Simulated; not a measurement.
All-electron atom: Ds I in [Hg] 5f14 6p4 6d9 7s1 6f2 (a chosen configuration; the ground configuration is not known).

Calculated with a radial shooting solver on a logarithmic mesh with Libxc functionals: Dirac Kohn-Sham, PBEsol, spin-unpolarised, spherical densities, finite nucleus; open shells fill j = l - 1/2 first; Fermi nuclear charge, rms radius 6.05 fm (estimated from 0.836 A^(1/3) + 0.57 fm).

Energy parts (hartree):
part                        energy
total                  -45047.7518
kinetic                 62997.1101
electron-nucleus      -123487.2691
Hartree                 16108.7855
exchange-correlation     -666.3784

Orbitals (lengths in bohr, moments of r in powers of bohr; r(max) is where P^2 peaks):
| orbital | occ. | eigenvalue (hartree) | r(max) | <r> |
|---|---|---|---|---|
| 1s1/2 | 2 | -6694.168 | 0.005547 | 0.01017 |
| 2s1/2 | 2 | -1348.310 | 0.03589 | 0.04173 |
| 2p1/2 | 2 | -1313.244 | 0.02368 | 0.03253 |
| 2p3/2 | 4 | -953.8563 | 0.03533 | 0.04556 |
| 3s1/2 | 2 | -359.6218 | 0.1031 | 0.1103 |
| 3p1/2 | 2 | -342.3836 | 0.09385 | 0.1021 |
| 3p3/2 | 4 | -255.8864 | 0.1165 | 0.1253 |
| 3d3/2 | 4 | -228.6387 | 0.08816 | 0.1069 |
| 3d5/2 | 6 | -213.5060 | 0.09375 | 0.1133 |
| 4s1/2 | 2 | -101.8878 | 0.2283 | 0.2369 |
| 4p1/2 | 2 | -93.47782 | 0.2225 | 0.2324 |
| 4p3/2 | 4 | -69.02543 | 0.2641 | 0.2751 |
| 4d3/2 | 4 | -55.85826 | 0.2501 | 0.2667 |
| 4d5/2 | 6 | -51.82978 | 0.2609 | 0.2782 |
| 4f5/2 | 6 | -34.52249 | 0.2138 | 0.2577 |
| 4f7/2 | 8 | -33.34666 | 0.2184 | 0.2631 |
| 5s1/2 | 2 | -26.26800 | 0.4560 | 0.4706 |
| 5p1/2 | 2 | -22.54631 | 0.4606 | 0.4789 |
| 5p3/2 | 4 | -15.64864 | 0.5397 | 0.5639 |
| 5d3/2 | 4 | -10.20951 | 0.5597 | 0.5993 |
| 5d5/2 | 6 | -9.22195 | 0.5824 | 0.6254 |
| 6s1/2 | 2 | -5.02902 | 0.9124 | 0.9731 |
| 6p1/2 | 2 | -3.72358 | 0.9610 | 1.043 |
| 5f5/2 | 6 | -2.87354 | 0.6345 | 0.7410 |
| 5f7/2 | 8 | -2.67492 | 0.6474 | 0.7590 |
| 6p3/2 | 2 | -2.33752 | 1.155 | 1.273 |
| 6d3/2 | 4 | -0.85755 | 1.395 | 1.652 |
| 7s1/2 | 1 | -0.75325 | 2.075 | 2.317 |
| 6d5/2 | 5 | -0.74419 | 1.475 | 1.758 |
| 6f5/2 | 2 | -0.02187 | 9.317 | 10.37 |
| 6f7/2 | 0 | -0.02179 | 9.343 | 10.40 |

The highest occupied level is 6f5/2 at -0.595 eV. The electron density at the nucleus is 2.913e+07 e/bohr^3.

Run time: the run behind this needed 0.38 s of wall time on one thread (processor not recorded).
